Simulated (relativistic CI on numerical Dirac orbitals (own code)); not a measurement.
# Bh⁷⁺: q coefficients and field-shift factors

Method of calculation: Dirac-Coulomb-Breit CI, orbitals from a KLI potential per configuration, derivatives by finite differences, unscaled Slater integrals, QED left out (own radial code, finite nucleus).

CI space (outside the closed core [Xe] 4f14 5d10): 5f14 6s2 6p6, 5f14 6s2 6p5 6d, 5f12 6s2 6p6 6d2, 5f13 6s2 6p6 6d, 5f13 6s2 6p6 7s, 5f14 6s2 6p5 6f, 5f14 6s2 6p5 7s, 5f14 6s 6p6 6d. Levels of other configurations are missing.

With x = (α/α₀)² − 1 an excitation energy changes as ω = ω₀ + qx; K = 2q/ω₀ is the relative enhancement. Terms are leading LS components, so labels can repeat. The field-shift factor is F = δν/δ⟨r²⟩ for the transition from the lowest level.

Lowest level 5f14 6s2 6p6 1S_0.

```
                Level  ω₀ (cm⁻¹)  q (cm⁻¹)       K  F (GHz/fm²)
5f14 6s2 6p5 6d 3P°_0     295758     12490  0.0845          105
5f14 6s2 6p5 6d 3P°_1     303971      9709  0.0639          118
5f13 6s2 6p6 6d 3P°_2     306611   -108400  -0.707          205
5f14 6s2 6p5 6d 3F°_3     312661    -21400  -0.137          132
5f13 6s2 6p6 6d 3H°_5     317496   -141000  -0.888          212
5f14 6s2 6p5 6d 3D°_2     320625    -14260  -0.089          126
5f14 6s2 6p5 6d 3F°_4     321021    -63580  -0.396          182
5f13 6s2 6p6 6d 3D°_3     325353   -103200  -0.634          187
5f14 6s2 6p5 6d 3F°_4     330443    -67790   -0.41          180
5f14 6s2 6p5 6d 1D°_2     331775    -17400  -0.105          170
5f13 6s2 6p6 6d 3H°_6     337213   -124200  -0.736          236
5f13 6s2 6p6 6d 3P°_1     337467   -103200  -0.612          223
5f13 6s2 6p6 6d 1D°_2     342839    -83280  -0.486          207
5f14 6s2 6p5 6d 3D°_3     344613    -50410  -0.293          187
5f13 6s2 6p6 6d 3H°_4     347363   -105800  -0.609          224
5f13 6s2 6p6 6d 1P°_1     347571    -78410  -0.451          204
5f13 6s2 6p6 6d 3G°_5     348263   -124100  -0.713          238
5f14 6s2 6p5 6d 3D°_3     348587    -46350  -0.266          183
5f13 6s2 6p6 6d 1G°_4     350338   -114400  -0.653          230
5f13 6s2 6p6 6d 3F°_2     353119   -114200  -0.647          230
5f13 6s2 6p6 6d 3G°_3     360246   -114800  -0.637          231
5f13 6s2 6p6 6d 3P°_0     361968    -95760  -0.529          251
5f13 6s2 6p6 6d 3D°_1     369739    -98540  -0.533          257
```

At this charge configurations can still be misplaced by up to about 7 % of their energy. Levels and lines within the n = 5 or 6 shells can be off by up to 10 % or somewhat more, and those that change n by about 2 %, since core polarisation is missing. Levels that differ in their count of f electrons can be misplaced by several ten thousand cm⁻¹, since the correlation energy of f electrons is missing or only estimated; rates across such gaps can be off by orders of magnitude.
